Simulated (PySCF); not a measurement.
AlFH₃N. Atoms are numbered in the order given.

```xyz
6

Al    -0.4609    -0.0880     0.0000
H     -2.0226    -0.2388     0.0000
F      0.4925    -1.4373     0.0000
N      0.3405     1.4764     0.0000
H      1.3383     1.6212     0.0000
H     -0.1391     2.3631     0.0000
```
Charge 0, spin multiplicity 1.

Geometry optimised at r2SCAN-D4/def2-TZVP. Other conformers were not sampled.

All values below come from CAM-B3LYP/def2-TZVPD (PySCF).

Mulliken values depend strongly on the basis, most of all with diffuse functions as here. Atomic charges (e):

| atom | Mulliken | meta-Löwdin | IAO |
|---|---|---|---|
| Al1 | 0.35 | 1.00 | 1.17 |
| H2 | -0.11 | -0.16 | -0.23 |
| F3 | -0.32 | -0.56 | -0.58 |
| N4 | -0.33 | -0.75 | -0.91 |
| H5 | 0.21 | 0.23 | 0.27 |
| H6 | 0.20 | 0.24 | 0.28 |
